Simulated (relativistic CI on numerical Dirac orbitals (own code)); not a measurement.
**Cn XXII: q coefficients and field-shift factors**

Method of calculation: Dirac-Coulomb-Breit CI, KLI orbitals optimised for each configuration, derivatives by finite differences, unscaled Slater integrals, QED left out (own radial code, finite nucleus).

Configurations in the expansion (outside the closed core [Xe] 4f14 5d10 6p6): 5f5.6s2, 5f4.6s2.7s, 5f3.6s2.7s2, 5f4.6s.7s2, 5f5.7s2. Levels of other configurations are missing.

With x = (α/α₀)² − 1 an excitation energy changes as ω = ω₀ + qx; K = 2q/ω₀ is the relative enhancement. Terms are leading LS components, so labels can repeat. The field-shift factor is F = δν/δ⟨r²⟩ for the transition from the lowest level.

Lowest level 5f5.6s2 4G°_5/2.

```tsv
Level	ω₀ (cm⁻¹)	q (cm⁻¹)	K	F (GHz/fm²)
5f5.6s2 6H°_7/2	45189.3	53270	2.36	32.4
5f5.6s2 6H°_5/2	50945.1	50940	2	32.4
5f5.6s2 6F°_3/2	54121.0	51260	1.89	33.2
5f5.6s2 6F°_1/2	60419.1	54860	1.82	36
5f5.6s2 6H°_9/2	65896.8	60120	1.82	39.3
5f5.6s2 2L°_15/2	67724.6	48640	1.44	34.6
5f5.6s2 4I°_11/2	72895.7	55820	1.53	38.7
5f5.6s2 4I°_13/2	76168.7	54500	1.43	38.8
5f5.6s2 6F°_7/2	77146.7	65020	1.69	43.6
5f5.6s2 4G°_9/2	87937.1	63520	1.44	45
5f5.6s2 4P°_5/2	95812.8	62270	1.3	45.8
5f5.6s2 4G°_11/2	99829.6	65670	1.32	48.2
5f5.6s2 4P°_3/2	106865.4	55570	1.04	44.9
5f5.6s2 4I°_9/2	108578.0	94740	1.75	62.9
5f5.6s2 6F°_5/2	109551.0	100500	1.83	65.6
5f5.6s2 4F°_3/2	114063.8	102400	1.8	67.3
5f5.6s2 4M°_15/2	114547.0	103700	1.81	68.1
5f5.6s2 6H°_11/2	114863.6	102700	1.79	67.6
5f5.6s2 6H°_13/2	117784.9	105900	1.8	69.6
5f5.6s2 2P°_1/2	117979.5	96720	1.64	65.5
5f5.6s2 2G°_7/2	119813.1	89680	1.5	62.7
5f5.6s2 4M°_17/2	122913.5	100700	1.64	68.3
5f5.6s2 4G°_7/2	126519.3	103700	1.64	70.3
```

At this charge energies of transitions that change n are usually good to better than 1 %, and those within a shell (Δn = 0) to a few per cent. Terms inside the open d or f shell come out 10 to 20 % too wide with unscaled integrals.
